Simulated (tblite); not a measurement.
Torsional barriers computed with GFN2-xTB (tblite), climbing-image nudged elastic band, gas phase; electronic energies of the top image counted from the start geometry. The bands met a force threshold of 0.05 eV/Å; their tops weren't refined or checked by frequencies and can lie a kcal/mol or more above the method's true saddle points. Atom numbers follow the mapped SMILES.

Task: Rank the forward barriers of these bands, lowest first.
A. `[CH3:1][C@H:2]([Cl:3])[CH2:4][CH2:5][Cl:6]`: C1–C2–C4–C5 from -174° to -77°
B. `[F:1][CH2:2][C@@H:3]1[CH:4]=[CH:5][O:6][C@@H:7]([F:8])[CH2:9]1`: F1–C2–C3–C4 from 61° to -178°
C. `[CH3:1][CH2:2][C@@H:3]1[CH2:4][CH2:5][NH:6]1`: C1–C2–C3–N6 from -175° to -49°
D. `[CH3:1][CH:2]([CH3:3])[CH:4]([Cl:5])[Cl:6]`: C3–C2–C4–Cl6 from -64° to 66°

Result: A (2.2 kcal/mol), B (3.0 kcal/mol), C (3.5 kcal/mol), D (6.0 kcal/mol).

```
                  SMILES                          ends of the turned bond  barrier (kcal/mol)  end above start (kcal/mol)  dihedral at top (°)  bond at start (Å)  bond at top (Å)  Eyring rate at 298 K (s⁻¹)
          C[C@H](Cl)CCCl               sp3 C–Cl carbon / chain CH2 carbon                 2.2                         1.5                 -126              1.525            1.535                   1 × 10^11
FC[C@@H]1C=CO[C@@H](F)C1                  sp3 C–F carbon / allylic carbon                 3.0                        -0.1                  119              1.527            1.542                   4 × 10^10
           CC[C@@H]1CCN1  chain CH2 carbon / sp3 carbon bound to nitrogen                 3.5                         0.7                 -112              1.523            1.537                   2 × 10^10
            CC(C)C(Cl)Cl                     sp3 CH carbon / CHCl2 carbon                 6.0                         0.0                    0              1.526            1.549                    2 × 10^8
```

Rates take the electronic barrier for the free energy of activation. GFN2-xTB barriers can miss by several kcal/mol, and conformer orders can be wrong, so the ranking may change at better levels.

Timing: 4 timed runs behind this (inputs of 14 to 17 atoms) needed 2.4 to 8.4 s of wall time each, on one thread of various AMD EPYC and Arm Neoverse processors (where recorded). Some hosts were shared, so the times are rough.
